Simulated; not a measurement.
All-electron atom: No I in [Rn] 5f14 7s2. All-electron calculation, Dirac Kohn-Sham, LDA (Slater exchange, Perdew-Wang correlation), spin-unpolarised, spherical densities, finite nucleus; Fermi nuclear charge, rms radius 5.9 fm (estimated from 0.836 A^(1/3) + 0.57 fm). Program: a radial shooting solver on a logarithmic mesh with Libxc functionals.

Normalised radial functions P(r) = r R(r) (large component), r in bohr:

```
   r/bohr * 5d5/2, o 6s1/2, + 6p3/2 (the largest magnitude, 1.28, reaches the edge; | marks zero, & curves that meet)
 0.001096                             & o
 0.001785                             &  o
 0.002885                             &  o
 0.004662                             *+ o
 0.007535                             *+o
  0.01227                             o*+
  0.01984                          o  | *+
  0.03206                        o    |  + *
  0.05181                             o+       *
   0.0844                         +   |     o     *
   0.1364                           + o*
   0.2204             *      o        |     +
   0.3562                           *+|       o
   0.5757                    +        |     o                    *
   0.9378        o                    |         +          *
    1.516            o                |   *              +
    2.449                          o  *         +
    3.958                             & +
    6.448                             &
    10.42                             &
```

5d5/2: eigenvalue -139.32 eV, 2 radial nodes at r = 0.138, 0.368 bohr, <r> = 0.729 bohr, 90 % of the charge inside 1.06 bohr. 6s1/2: eigenvalue -63.544 eV, 5 radial nodes at r = 0.0126, 0.0534, 0.138, 0.301, 0.639 bohr, <r> = 1.21 bohr, 90 % of the charge inside 1.72 bohr. 6p3/2: eigenvalue -22.394 eV, 4 radial nodes at r = 0.0548, 0.153, 0.345, 0.763 bohr, <r> = 1.66 bohr, 90 % of the charge inside 2.43 bohr.

Run time: the run behind this took 0.29 s of wall time on one thread (processor not recorded).
